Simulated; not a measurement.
Dispersion coefficients C6 (hartree bohr^6) between ground-configuration atoms and ions, from the Casimir-Polder integral (3/pi) of alpha_A(iw) alpha_B(iw). Method: scalar-relativistic Kohn-Sham, LDA (Slater exchange, Perdew-Wang correlation), spin-polarised, spherical densities, finite nucleus; open shells are filled with parallel spins first (spin-orbit coupling, left out, can overturn this in heavy ions); Fermi nuclear charge, rms radius of each element as measured or else 0.836 A^(1/3) + 0.57 fm; computed with a radial shooting solver on a logarithmic mesh with Libxc functionals. Response by self-consistent Sternheimer equations with the Hartree and adiabatic LDA kernel, the relativistic mass of each level held fixed and spin-orbit coupling left out. For heavy and open-shell atoms this level of theory can miss by tens of per cent.

| C6 | Pr | Sm+ | Tl+ | Pr+ |
|---|---|---|---|---|
| Pr | 3340 |  |  |  |
| Sm+ | 1465 | 662.8 |  |  |
| Tl+ | 570.3 | 283.8 | 155.7 |  |
| Pr+ | 1648 | 740.7 | 312.0 | 829.1 |

Static polarisabilities (bohr^3): Pr ([Xe] 4f3 6s2) 197.9, Sm+ ([Xe] 4f6 6s1) 75.16, Tl+ ([Hg]) 19.33, Pr+ ([Xe] 4f3 6s1) 91.10. The combination rule 2 Ca Cb / ((alpha_b/alpha_a) Ca + (alpha_a/alpha_b) Cb) gives 1659 for Pr-Pr+, against 1648 from the integral.

Timing: 4 timed runs behind this took 4 to 5.3 s of wall time each, on one thread (processor not recorded).
